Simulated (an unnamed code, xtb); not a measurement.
## Isomers of C3H6F2O2Se in order of energy

3 gas-phase structures of C3H6F2O2Se, from a drawn sample of its isomers (lower ones may exist). Each was relaxed with GFN2-xTB; where two conformers were screened, the lower at r2SCAN-D4/def2-SVP is listed:

A. `O=[SeH]C(F)(F)CCO`, a singlet
B. `C[Se@](=O)COC(F)F`, a singlet
C. `CC(F)(F)[Se](C)(=O)=O`, a singlet

**Question.** Which do you expect lowest at r2SCAN-D4/def2-SVP, and how would the others follow?

**Answer.** Calculated order at r2SCAN-D4/def2-SVP: B (0.0), A (63.0), C (127.7) kJ/mol.

Energies above the lowest of each column, in kJ/mol; the last columns are at B3LYP/def2-SVP geometries:

| structure | GFN2-xTB | HF/STO-3G | r2SCAN-D4/def2-SVP | B3LYP/def2-SVP | CCSD(T)/def2-SVP + ΔMP2/def2-TZVPP |
| --- | --- | --- | --- | --- | --- |
| B | 0.0 | 0.0 | 0.0 | 0.0 | 0.0 |
| A | 38.9 | 101.2 | 63.0 | 53.9 | 53.8 |
| C | 85.1 | 547.0 | 127.7 | 143.2 | 104.1 |

Every level run on B puts it lowest or level with the lowest. Flexible structures stand in one conformer each, not always the lowest. The ΔMP2 step shifts differences by up to 44.4 kJ/mol, which makes them less sure. ΔMP2 is the change of the MP2 energy from the smaller to the larger basis.

Programs: unnamed code, xtb 6.7.1.

Wall time of the runs with 14 atoms in the input: unnamed code (15 runs), 0.34 to 97 s each. They ran on 4 threads of Arm Neoverse V1. Each time covers all that its run computed. The hosts were shared with other jobs. The unnamed code was a development build.
